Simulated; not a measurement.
The gradient vanishes at this geometry of [TiH2Cl]+.

```xyz
4

Ti    -0.1338     0.0000     0.0000
H     -0.9247     0.0000     1.4747
H     -0.9247     0.0000    -1.4747
Cl     1.9831     0.0000     0.0000
```
Charge +1, spin multiplicity 1.

Task: Minimum or saddle, according to PBE/def2-TZVP, restricted?

Result: First-order saddle, 514i cm⁻¹. Harmonic wavenumbers (cm⁻¹): 514i, 383, 498, 826, 1768, 1774. The lowest imaginary mode moves mainly H2, H3. Stepping along it and relaxing lowers the energy by 10.1 kcal/mol: the bonds are kept, in a shape that is pyramidal, angles summing to 296° (that point against this one: sorted bond angles differing by up to 23°), and the point group is then Cs (minimum).
